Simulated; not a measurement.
Reactions of C2H6F2OSi2 (`C=C[SiH2]O[SiH](F)F`).

Program: an electronic-structure code. Geometries: PBE0-D4/def2-TZVP. ΔE: electronic, gas phase. CCSD(T)/CBS is the MP2 limit (def2-TZVPP, def2-QZVPP) plus CCSD(T) − MP2 in def2-TZVPP, frozen cores. This one scheme is used for every species. Functionals use def2-TZVPP. B3LYP here is the variant with VWN-RPA as its local correlation; programs differ in this. Open shells (•) are unrestricted, without spin–orbit coupling. For As, Se outer-core shells are correlated without core-valence functions, which leaves a few kJ/mol of doubt a bond. Scalar relativity is left out up to krypton. One conformer a species, not always the lowest.

```tsv
reaction	B3LYP-D4 (kJ/mol)	B2PLYP (kJ/mol)	CCSD(T)/CBS(def2) (kJ/mol)
`C=C[SiH2]O[SiH](F)F` + `B1CS1` → `C=C[SiH2]O[SiH2]F` + `FB1CS1`	50	52	59
`C=C[SiH2]O[SiH](F)F` + `CB(O)[SiH3]` → `O[SiH2]O[SiH](F)F` + `C=CB(C)[SiH3]`	20	17	16
`C=C[SiH2]O[SiH](F)F` + `[SiH3]O[SiH2]S` → `C=C[SiH2]O[SiH3]` + `F[SiH](F)O[SiH2]S`	7	5	6
`C=C[SiH2]O[SiH](F)F` + NH₃ → `C=C[SiH2]N` + `O[SiH](F)F`	69	64	66
`C=C[SiH2]O[SiH](F)F` + H₂Se → `F[SiH](F)[SeH]` + `C=C[SiH2]O`	89	86	84
`C=C[SiH2]O[SiH](F)F` → `C=C[SiH2][O]`• + `F[SiH]F`•	587	596	626
`C=C[SiH2]O[SiH](F)F` + `C=C=N` → `C=C=N[SiH](F)F` + `C=C[SiH2]O`	69	65	69
`C=C[SiH2]O[SiH](F)F` → `F[Si]F` + `C=C[SiH2]O`	281	279	290
`C=C[SiH2]O[SiH](F)F` + HCl → `C=C[SiH2]Cl` + `O[SiH](F)F`	17	11	13
`C=C[SiH2]O[SiH](F)F` + `O[SiH2][AsH2]` → `C=C[SiH2][AsH2]` + `O[SiH2]O[SiH](F)F`	-20	-23	-22
```

Largest T1 diagnostic: 0.018, for `C=C[SiH2][O]`•.

Wall-clock times of runs on species here (2 to 14 atoms): PBE0-D4/def2-TZVPP single point (25 runs), 0.2 to 8.5 s each on 2 to 4 threads, plus one NVIDIA H100 GPU for 2 of the runs; CCSD(T)/def2-TZVPP single point (25 runs), 0.25 s to 6.5 min each on 2 to 4 threads, plus one NVIDIA H100 GPU for 2 of the runs. They ran on various AMD EPYC, Arm Neoverse and Intel Xeon processors (where recorded). Some hosts and some GPUs were shared, so the times are rough. The program was a development build.
